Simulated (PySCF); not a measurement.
Positional isomers: propene amino. Gas-phase values, no solvent. One relaxed conformer stands for each flexible species; it need not be the lowest. Strings in code marks are SMILES.

Calculation: PySCF with PBE-D3(BJ)/def2-TZVP // r2SCAN-D4/def2-TZVP. Excitations are Tamm–Dancoff values on a coarser integration grid. The basis has no diffuse functions, so Rydberg states are missing or too high.

```
species      S1 oscillator strength  S1–T1 gap (TDA) (eV)  HOMO–LUMO gap (eV)
-----------  ----------------------  --------------------  ------------------
`C=C(C)N`                     0.010                   [?]                4.73
`C(CN)=C`                     0.000                   [?]                4.89
`C(=C\C)/N`                     [?]                  1.08                4.75
`C/C=C\N`                     0.007                  0.82                4.78
```

### Question
Fill in the missing entries.

### Answer

- `C=C(C)N`, S1–T1 gap (TDA) (eV): 0.96
- `C(CN)=C`, S1–T1 gap (TDA) (eV): 0.35
- `C(=C\C)/N`, S1 oscillator strength: 0.009
